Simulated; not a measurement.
Values are calculated unless marked as measured or tabulated.
Hs2+, 106 electrons, occupied as [Rn] 5f14 6d5 7s1. Code: a radial shooting solver on a logarithmic mesh with Libxc functionals. Model: Dirac Kohn-Sham, SOGGA, spin-unpolarised, spherical densities, finite nucleus; open shells fill j = l - 1/2 first; Fermi nuclear charge, rms radius 5.97 fm (estimated from 0.836 A^(1/3) + 0.57 fm).

Unscreened Slater integrals over Kohn-Sham orbitals (eV). Large and small components are both included. Empty in this configuration: 7p1/2.

F0(6d5/2,6d5/2): 12.584
F2(6d5/2,6d5/2): 6.6899
F4(6d5/2,6d5/2): 4.4617
F0(6d5/2,7s1/2): 10.769
G2(6d5/2,7s1/2): 4.1651
F0(6d5/2,6d3/2): 12.965
F2(6d5/2,6d3/2): 6.8728
G2(6d5/2,6d3/2): 6.8424
G4(6d5/2,6d3/2): 4.5687
F0(6d5/2,5f7/2): 15.804
F2(6d5/2,5f7/2): 4.5570
F4(6d5/2,5f7/2): 2.2461
G1(6d5/2,5f7/2): 1.6782
G3(6d5/2,5f7/2): 1.4495
G5(6d5/2,5f7/2): 1.1507
F0(6d5/2,7p1/2): 9.5905
G3(6d5/2,7p1/2): 2.4320
F0(7s1/2,7s1/2): 9.7730
F0(7s1/2,6d3/2): 10.969
G2(7s1/2,6d3/2): 3.7763
F0(7s1/2,5f7/2): 12.390
G3(7s1/2,5f7/2): 0.59463
F0(7s1/2,7p1/2): 8.9337
G1(7s1/2,7p1/2): 5.9764
F0(6d3/2,6d3/2): 13.391
F2(6d3/2,6d3/2): 7.1238
F0(6d3/2,5f7/2): 16.694
F2(6d3/2,5f7/2): 5.1428
G3(6d3/2,5f7/2): 1.7716
G5(6d3/2,5f7/2): 1.3929
F0(6d3/2,7p1/2): 9.7223
G1(6d3/2,7p1/2): 2.9738
F0(5f7/2,5f7/2): 30.232
F2(5f7/2,5f7/2): 15.291
F4(5f7/2,5f7/2): 10.135
F6(5f7/2,5f7/2): 7.5065
F0(5f7/2,7p1/2): 10.676
G4(5f7/2,7p1/2): 0.40675
F0(7p1/2,7p1/2): 8.3173

The run behind this took 0.2 s of wall time on one thread (processor not recorded).
